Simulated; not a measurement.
Reactions of `B[TeH]`.

Computed with an electronic-structure code on PBE0-D4/def2-TZVP structures; ΔE is electronic, products minus reactants. CCSD(T)/CBS is the MP2 limit (def2-TZVPP, def2-QZVPP) plus CCSD(T) − MP2 in def2-TZVPP, frozen cores. This one scheme is used for every species, atoms too. DFT in def2-TZVPP. Open shells (•) are unrestricted, without spin–orbit coupling. Spin–orbit coupling would lower the free atoms: a little for B; strongly for Te. def2 core potentials past Kr. Bonds to Ge, In, Sn, Te, Zn are less sure, by a few kJ/mol each and by 10 to 20 or more in all where they break to atoms, as the def2 sets lack core-valence functions. Scalar relativity is left out up to krypton. One conformer a species, not always the lowest. Close contacts that the SMILES don't draw, and that count in the energies: O···B 1.68 Å in `BCO`.

```csv
reaction,B2PLYP (eV),PBE0-D4 (eV),HF/CBS(def2) (eV),CCSD(T)/CBS(def2) (eV)
`B[TeH]` + `NB(O)CO` → `NB(O)[TeH]` + `BCO`,0.42,0.38,0.62,0.40
`B[TeH]` + `N[SiH2][SiH2]F` → `B[Te][SiH2]N` + `F[SiH3]`,-0.76,-0.71,-0.75,-0.79
`B[TeH]` + `[CH3][ZnH]` → `[CH3][Zn][TeH]` + BH₃,-0.45,-0.40,-0.79,-0.50
`B[TeH]` + `C[SiH2]N[SiH3]` → `BN[SiH2]C` + `[SiH3][TeH]`,-0.70,-0.75,-0.70,-0.67
`B[TeH]` + `C[BH][InH2]` → `[InH2][BH][TeH]` + `BC`,-0.17,-0.16,-0.17,-0.21
`B[TeH]` → B• + 3 H• + Te•,14.29,14.39,10.74,14.47
`B[TeH]` + `[SiH3]C[SiH](Cl)Cl` → `ClB[TeH]` + `[SiH3]C[SiH2]Cl`,0.21,0.22,0.27,0.25
`B[TeH]` + `FC#C[CH2][GeH3]` → `BCC#CF` + `[GeH3][TeH]`,-0.02,-0.03,-0.25,0.03
`B[TeH]` + `C[O][Sn][Cl]` → `B[Te]C` + `[OH][Sn][Cl]`,-0.53,-0.53,-0.41,-0.62
```

Largest T1 diagnostic: 0.017, for `C[O][Sn][Cl]`.

Wall-clock times of runs on species here (4 to 13 atoms): PBE0-D4/def2-TZVPP single point (25 runs), 0.45 to 6 s each; MP2/def2-QZVPP single point (17 runs), 9 to 33 s each; PBE0-D4/def2-TZVP relaxation (25 runs), 2 to 70 s each; PBE0-D4/def2-TZVP vibrational analysis (24 runs), 3.5 s to 4 min each. They ran on 2 to 4 threads of various AMD EPYC, Arm Neoverse and Intel Xeon processors (where recorded). Some hosts were shared, so the times are rough. The program was a development build.
